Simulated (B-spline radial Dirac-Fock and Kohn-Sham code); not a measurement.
# Fm⁶⁰⁺: scattering cross sections and density moments

System: the Fm⁶⁰⁺ ion, [Kr] 4d4.

Input file task.json (cfg lists n, l and occupation; rrms is the nuclear radius in fm):

```json
{"items": [{
  "Z": 100,
  "q": 60,
  "cfg": [[1, 0, 2], [2, 0, 2], [2, 1, 6], [3, 0, 2], [3, 1, 6], [3, 2, 10], [4, 0, 2], [4, 1, 6], [4, 2, 4]],
  "A": 257,
  "rrms": 5.8852,
  "do": ["scatter"],
  "s": [0.0, 0.06, 0.08, 0.1, 0.12, 0.15, 0.19, 0.24, 0.3, 0.38, 0.48, 0.61, 0.76, 0.96, 1.21, 1.52, 1.92, 2.42, 3.04, 3.83, 4.83, 6.08, 7.65],
  "pz": [0, 0.1, 0.14, 0.18, 0.25, 0.34, 0.45, 0.62, 0.83, 1.1, 1.5, 2.1, 2.8, 3.8, 5.1, 6.9, 9.4, 13.0, 17.0, 23.0, 32.0],
  "hv_scatter": [2000, 8047.8, 17479.3, 50000, 100000, 200000, 500000, 1000000]
}]}
```

Launch: `python xray_run.py task.json out`

Method: Dirac-Fock densities. Computed with a radial atomic solver.

* Sum of ⟨r⟩: 5.927 bohr
* Sum of ⟨r²⟩: 1.361 bohr²
* Sum of ⟨1/r⟩: 793.05 per bohr
* Langevin diamagnetic susceptibility: -1.08 × 10⁻⁶ cm³/mol
* Lamb shielding (α²/3)Σ⟨1/r⟩: 14080 ppm

Coherent scattering is the Thomson cross section weighted by f₀², without anomalous dispersion; incoherent scattering is Klein-Nishina weighted by S. The Lamb formula is the non-relativistic shielding expression. Electron correlation is left out. A dash stands where the photon energy is too low for the impulse approximation behind that column.

```csv
hν (keV),coherent (b),incoherent (b),incoherent per electron (b)
2,1057,–,–
8.0478,962.3,–,–
17.4793,710.0,–,–
50,249.6,9.842,0.246
100,91.54,12.78,0.319
200,29.58,13.20,0.330
500,5.815,10.75,0.269
1000,1.579,8.189,0.205
```

Incoherent scattering overtakes coherent scattering between 200 and 500 keV.
